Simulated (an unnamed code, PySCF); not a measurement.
Energy difference R1 + 2 R2 + 3 R3 → 5 P1 + P2, each structure at its B3LYP-D3(BJ)/def2-SVP stationary point, reached from a drawn start (curvature not checked).
R1: CH4 (SMILES C), charge 0, multiplicity 1.
P1, H2 (SMILES [H][H]) (charge 0, multiplicity 1):
```xyz
2

H      0.00000     0.00000     0.38043
H      0.00000     0.00000    -0.38043
```
R2: H2O (SMILES O), charge 0, multiplicity 1.
R3: SiH4 (SMILES [SiH4]), charge 0, multiplicity 1.
P2: CH10O2Si3 (SMILES C[SiH](O[SiH3])O[SiH3]), charge 0, multiplicity 1.

P less R. No zero-point or thermal terms. One arrangement of each flexible species, with no search for the lowest.

Cores are frozen in the correlated methods.

The values were computed with the unnamed code with Gaussian orbitals; PySCF for the D3/D4 terms. Each number belongs to the level named beside it.

```csv
level,reaction energy (kcal/mol)
HF/cc-pV(D+d)Z,-45.41
SVWN5/def2-TZVPP,-65.35
PBE/def2-TZVPP,-59.56
PBE-D4/def2-TZVPP,-65.44
B3LYP-D3(BJ)/def2-TZVPP,-71.56
PBE0-D4/def2-TZVPP,-64.84
MP2/cc-pV(T+d)Z,-80.20
MP2/cc-pV(Q+d)Z,…
CCSD/cc-pV(D+d)Z,…
```

Question: Complete the blanks.

Answer: 
- MP2/cc-pV(Q+d)Z, reaction energy (kcal/mol): -80.39
- CCSD/cc-pV(D+d)Z, reaction energy (kcal/mol): -51.43
